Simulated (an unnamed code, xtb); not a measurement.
C6H7NSi: 4 structures ranked

4 gas-phase structures of C6H7NSi, from a drawn sample of its isomers (lower ones may exist). Each was relaxed with GFN2-xTB:

A. `C#C[SiH2]n1cccc1`, a singlet
B. `CC1=CC=C(C#N)[SiH2]1`, a singlet
C. `C#C[C@@]1([SiH3])C[C@H]1C#N`, a singlet
D. `C=C(C#N)CC#C[SiH3]`, a singlet

Which do you expect lowest at r2SCAN-D4/def2-SVP, and how would the others follow?

Calculated order at r2SCAN-D4/def2-SVP: B (0.0), A (24.9), D (164.5), C (219.5) kJ/mol.

Energies above the lowest of each column, in kJ/mol; the last columns are at PBE0-D3(BJ)/def2-SVP geometries and were run for some of them only (a dash: not run or not comparable):

```csv
structure,GFN2-xTB,HF/STO-3G,r2SCAN-D4/def2-SVP,PBE0-D3(BJ)/def2-SVP,CCSD(T)/def2-SVP + ΔMP2/def2-TZVPP
B,75.3,0.0,0.0,0.0,0.0
A,0.0,61.2,24.9,29.5,18.1
D,192.0,187.3,164.5,175.9,134.6
C,190.6,218.4,219.5,–,–
```

CCSD(T)/def2-SVP + ΔMP2/def2-TZVPP puts B lowest of those it was run on; GFN2-xTB picks A. Flexible structures stand in one conformer each, not always the lowest. D keeps a small imaginary mode. Frequencies (GFN2-xTB) were run for A, B, D alone. The ΔMP2 step shifts differences by up to 21.4 kJ/mol, which makes them less sure. ΔMP2 is the change of the MP2 energy from the smaller to the larger basis.

Over these structures GFN2-xTB departs from r2SCAN-D4/def2-SVP by 39.1 kJ/mol on average once a common shift is removed. The r2SCAN-D4/def2-SVP energy: about 0.7 s on a shared host (unnamed code).

Hardware used for the timed runs behind this: 4 threads of AMD EPYC 9R45 (Zen 5). The machines were shared with other jobs. The unnamed code was a development build.
